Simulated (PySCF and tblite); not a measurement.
The numbers below are computed, except where a source is named.
## Dynamics report: rearrangement

System: C₅H₇FSi, numbered as in [F:1][C:2]1=[CH:3][C@H:4]([SiH3:5])[CH:6]=[CH:7]1.

Motion: shift of H on C4 from C4 to C6. The path came from a restrained scan, a climbing-image band and a saddle search at GFN2-xTB; energies are PBE0/pcSseg-1 + D3(BJ), IEF-PCM dimethylsulfoxide//PBE0-D3(BJ)/def2-SVP, thermal terms GFN2-xTB. Rates follow Eyring's equation with the number of equivalent paths and no tunnelling. Programs: tblite and PySCF.

| point | symmetry | E(GFN2) kcal/mol | E(DFT) kcal/mol | ZPE change kcal/mol | lowest mode cm⁻¹ | dipole D |
| --- | --- | --- | --- | --- | --- | --- |
| start | C1 | 0.0 | 0.0 | 0.00 | 88 | 2.30 |
| saddle | C1 | 28.1 | 26.7 | -2.71 | 1115i | 2.84 |
| end | Cs | 1.8 | 1.8 | -0.28 | 47 | 1.73 |

```json
{
  "Electronic barrier": "26.7 kcal/mol",
  "Barrier with zero-point energy": "23.9 kcal/mol",
  "ΔH‡ (298 K)": "23.9 kcal/mol",
  "ΔS‡ (298 K, symmetry apart)": "0.1 cal/(mol K)",
  "Paths": "1 equivalent path",
  "End point": "a different minimum",
  "Mean lifetime of the start against this motion at 298 K": "15 h",
  "Cost": "Launched as `OMP_NUM_THREADS=1 python ens_run.py task.json out`"
}
```

| T/K | ΔG‡ kcal/mol | k s⁻¹ | ΔG kcal/mol | k back s⁻¹ |
| --- | --- | --- | --- | --- |
| 298 | 23.9 | 1.9×10⁻⁵ | 1.2 | 0.00031 |
| 350 | 23.9 | 0.0087 | 1.2 | 0.096 |
| 400 | 23.9 | 0.71 | 1.1 | 5.9 |

ΔG and ΔG‡ leave out symmetry numbers and mirror images; rates count paths: 1 out, 2 back.

Tunnelling of the moving H, left out here, will speed the real process.
